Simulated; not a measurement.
`FC([SiH3])CCl` + `O=C[SeH]` → `O=C([SiH3])[SeH]` + `FCCCl`  (formal exchange of groups at the Si–C bond)

Program: an electronic-structure code. Geometries: PBE0-D4/def2-TZVP. ΔE: electronic, gas phase. CBS: MP2 limit from def2 TZ/QZ plus the TZ coupled-cluster correction, frozen cores. This one scheme is used for every species. Functionals use def2-TZVPP. For Se outer-core shells are correlated without core-valence functions, which leaves a few kJ/mol of doubt a bond. Scalar relativity is left out up to krypton. One conformer a species, not always the lowest.

| level | ΔE (kJ/mol) |
| --- | --- |
| r2SCAN-D4 | -16.0 |
| r2SCAN | -16.3 |
| PBE0 | -15.8 |
| HF/def2-TZVPP | -16.8 |
| SCS-MP2/def2-TZVPP | -18.2 |
| SCS-MP2/def2-QZVPP | -19.0 |
| MP2/CBS(def2) | -19.6 |
| CCSD/CBS(def2) | -17.4 |

What does CCSD(T)/CBS give? (Estimate.)

The program gave: -18.8 kJ/mol. The listed levels differ from it by 2.8, 2.5, 3.0, 2.0, 0.6, -0.2, -0.8, 1.4 kJ/mol.

Largest T1 diagnostic among the species: 0.015.

CCSD(T)/CBS has its own doubt, a few kJ/mol and more with outer-core shells, so smaller differences from it don't rank the levels.

Wall times of runs on species here (5 to 11 atoms): PBE0-D4/def2-TZVPP single point (4 runs), 2.1 to 3.5 s each on 2 to 4 threads; PBE0-D4/def2-TZVP vibrational analysis, 69 s on 2 threads. They ran on various AMD EPYC and Arm Neoverse processors. The hosts were shared, and the program was a development build.
